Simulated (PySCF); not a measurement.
Isomers C₈H₅F₂N₃:

A. SMILES Fc1ccc(-n2ncnc2F)cc1
B. SMILES N1(C2=CC=CC(F)=C2)N=CC(F)=N1
C. SMILES Fc1ccccc1-n1ncnc1F

Spectrum 1. ¹³C{¹H} NMR (computed): δ 171.3 (C), 165.6 (C), 151.4 (CH), 136.3 (C), 125.8 (CH), 122.5 (CH).

Spectrum 2. ¹³C{¹H} NMR (computed): δ 166.1 (C), 164.0 (C), 153.4 (CH), 135.5 (CH), 133.4 (CH), 130.2 (CH), 129.3 (C), 123.0 (CH).

Spectrum 3. ¹³C{¹H} NMR (computed): δ 173.5 (C), 173.2 (C), 144.9 (C), 136.4 (CH), 125.3 (CH), 120.6 (CH), 118.7 (CH), 110.9 (CH).

[PySCF 2.14: PBE0/pcSseg-1 with gauge-including orbitals; geometry: GFN2-xTB; gas phase; rapidly exchanging positions averaged; one conformer; no relativistic terms]

Chemical shifts δ = σref − σ; TMS for ¹³C (σref 186.93), all at this level. Splittings of carbon signals by F and P are missing where no couplings were computed. Shifts are as computed. Against solution values, carbons near 30 ppm lie about +3 ppm off and those near 130 ppm about +5 ppm. Of 1211 compounds with measured shifts, 218 miss one by over three times the rms of a fit or turn the order of signals round; such compounds aren't used in these exercises.

Which spectrum belongs to which compound?

Results:

1–A, 2–C, 3–B.

- Spectrum 1 (A): 6 ¹³C signals; δC 171.3 is an aromatic carbon bearing fluorine; δC 165.6 is an aromatic carbon bearing fluorine.
- Spectrum 2 (C): 8 ¹³C signals; δC 166.1 is an aromatic carbon bearing fluorine; δC 164.0 is an aromatic carbon bearing fluorine.
- Spectrum 3 (B): 8 ¹³C signals; δC 173.5 is an aromatic carbon bearing fluorine; δC 173.2 is an aromatic carbon bearing fluorine.

Cost: 3 timed runs behind this (PBE0/pcSseg-1 NMR shielding; inputs of 18 atoms) needed 52 to 55 s of wall time each, on one thread of Arm Neoverse V1. The hosts were shared with other jobs, which can slow a run.
